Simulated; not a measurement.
Z-matrix (Å, degrees):
```
Si
C 1 1.853
Cl 1 2.055 2 109.6
C 1 1.852 2 112.6 3 121.2
Cl 1 2.055 2 109.5 3 -117.3
C 2 1.395 1 121.0 3 147.2
C 2 1.396 1 120.2 3 -36.7
C 4 1.396 1 121.1 2 -176.5
C 4 1.395 1 120.1 2 3.8
C 6 1.386 2 120.7 1 176.2
H 6 1.085 2 119.9 1 -4.4
C 7 1.386 2 120.7 1 -176.2
H 7 1.085 2 119.9 1 4.4
C 8 1.384 4 120.6 1 -179.6
H 8 1.085 4 119.9 1 0.4
C 9 1.387 4 120.6 1 179.7
H 9 1.085 4 119.9 1 -0.4
C 10 1.387 6 120.0 2 -0.0
H 10 1.084 6 119.9 2 179.7
H 12 1.084 7 119.9 2 -179.7
C 14 1.389 8 120.0 4 -0.0
H 14 1.084 8 120.0 4 -180.0
H 16 1.084 9 119.9 4 180.0
H 18 1.084 10 120.0 6 179.8
H 21 1.084 14 119.9 8 -180.0
```

Charge 0, multiplicity 1.

Q: List the r2SCAN/def2-TZVPP orbital energies in eV (the Gaussian-basis code of the program). (Estimate.)

A: the program gave: Occupied: -2753.26, -2753.26, -1792.60, -273.56, -273.55, -273.54, -273.50, -273.49, -273.47, -273.46, -273.46, -273.40, -273.39, -273.35, -273.28, -254.66, -254.66, -193.20, -193.19, -193.07, -193.06, -193.06, -193.06, -142.87, -97.80, -97.74, -97.66, -22.79, -22.67, -21.79, -21.14, -19.84, -19.80, -19.72, -19.64, -16.06, -15.93, -15.85, -15.67, -14.04, -13.54, -12.68, -11.81, -11.78, -11.67, -11.52, -10.93, -10.87, -10.52, -10.42, -10.35, -9.75, -9.67, -8.97, -8.80, -8.78, -8.72, -8.28, -8.21, -7.94, -7.45, -6.89, -6.88, -6.77, -6.74. Lowest empty: -1.73, -1.71, -1.35, -1.09, 0.46, 1.06, 1.23, 1.40.
